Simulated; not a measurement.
Someone proposes this structure and relaxes it. C2H7ClSi (intended: SMILES C[C@@H]([SiH3])Cl), positions of C1 and Cl4 exchanged.

```xyz
11

C     -0.8573     0.9059    -1.8425
C     -0.4051     0.5438    -0.1579
Si     1.4418     0.2411    -0.0717
Cl    -1.1767    -0.6732     0.3401
H     -0.9095    -0.8916     1.3962
H     -0.9492    -1.5635    -0.2849
H     -2.2677    -0.4718     0.2909
H     -0.6512     1.4218     0.4755
H      1.8279    -0.0363     1.3197
H      1.7910    -0.9107    -0.9165
H      2.1561     1.4344    -0.5489
```
Charge 0, spin multiplicity 1.

Method: PBE/def2-TZVP, restricted.

After 52 energy evaluations the energy has fallen by 24.09 eV and it ends as separated C2H6Si + ClH (closest contact Cl4···H6 3.6 Å), SMILES C=C[SiH3].Cl. Against the start: No longer counted as bonds: C2–Cl4 (1.52 → 3.93 Å), Cl4–H6 (1.11 → 3.61 Å), Cl4–H7 (1.11 → 4.24 Å). Newly counted as bonds: C1–H6 (2.92 → 1.09 Å), C1–H7 (2.90 → 1.09 Å). The end point (C1): shallow minimum of a very loose contact (lowest mode 20 cm⁻¹).

Final geometry:
```xyz
11

C     -1.2383     0.1382    -1.0708
C     -0.2867     0.9645    -0.6141
Si     1.4751     0.4368    -0.2773
Cl    -1.1065    -1.5732     2.2710
H     -0.8871    -2.4241     3.2155
H     -1.0361    -0.9175    -1.2734
H     -2.2614     0.4762    -1.2609
H     -0.5582     2.0113    -0.4294
H      1.8421     0.6775     1.1540
H      1.6283    -1.0168    -0.5938
H      2.4288     1.2269    -1.1208
```

Another start of this set ends 0.83 eV lower at this level (the intended structure, SMILES C[C@@H]([SiH3])Cl; C1). Distances between the pieces and their soft modes are only loosely converged. Bonds are judged by distance (1.2 times the sum of covalent radii, 1.32 for bridging hydrogen, 1.5 where pieces are held stiffly; atoms across a flat four-ring of two O, N, S or halogen bridges, and doubly bridged s-block atoms, are not joined).
